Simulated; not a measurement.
Rn4+, 82 electrons, occupied as [Xe] 4f14 5d8 6s2 6p2 7p2 (not the ground configuration). Method: Dirac Kohn-Sham, PBE, spin-unpolarised, spherical densities, finite nucleus; open shells are shared between the two j in proportion to 2j + 1; Fermi nuclear charge, rms radius 5.6915 fm; computed with a radial shooting solver on a logarithmic mesh with Libxc functionals.

Normalised radial functions P(r) = r R(r) (large component), r in bohr:

r            6p3/2    6d5/2    7p3/2
0.0006835   0.0005   0.0000   0.0003
0.0009337   0.0009   0.0000   0.0005
0.001276    0.0016   0.0000   0.0008
0.001757    0.0028   0.0000   0.0015
0.0024      0.0049   0.0001   0.0026
0.003279    0.0086   0.0001   0.0046
0.004515    0.0149   0.0003   0.0080
0.006168    0.0250   0.0007   0.0134
0.008427    0.0409   0.0017   0.0219
0.0116      0.0649   0.0040   0.0347
0.01585     0.0962   0.0088   0.0515
0.02166     0.1313   0.0187   0.0702
0.02983     0.1578   0.0381   0.0844
0.04075     0.1498   0.0703   0.0801
0.05567     0.0796   0.1157   0.0425
0.07666    -0.0606   0.1620  -0.0326
0.1047     -0.1970   0.1700  -0.1054
0.1431     -0.1958   0.0929  -0.1043
0.197       0.0285  -0.0798   0.0162
0.2692      0.2859  -0.2329   0.1531
0.3678      0.2323  -0.1975   0.1208
0.5065     -0.1922   0.0787  -0.1088
0.6919     -0.4807   0.3601  -0.2508
0.9452     -0.1853   0.3376  -0.0613
1.302       0.4973  -0.0772   0.2991
1.778       0.8634  -0.5650   0.3334
2.429       0.6567  -0.7324  -0.1166
3.346       0.2568  -0.5112  -0.5949
4.571       0.0498  -0.1957  -0.5415
6.244       0.0037  -0.0338  -0.1991
8.599       0.0001  -0.0019  -0.0259
11.75       0.0000  0.0000  -0.0010

6p3/2: eigenvalue -54.052 eV, 4 radial nodes at r = 0.0677, 0.191, 0.445, 1.04 bohr, <r> = 1.97 bohr, 90 % of the charge inside 2.78 bohr. 6d5/2 (empty): eigenvalue -33.818 eV, 3 radial nodes at r = 0.172, 0.470, 1.24 bohr, <r> = 2.57 bohr, 90 % of the charge inside 3.68 bohr. 7p3/2: eigenvalue -24.510 eV, 5 radial nodes at r = 0.0676, 0.191, 0.442, 0.998, 2.28 bohr, <r> = 3.85 bohr, 90 % of the charge inside 5.31 bohr.

The calculation behind this took 0.22 s of wall time on one thread (processor not recorded).
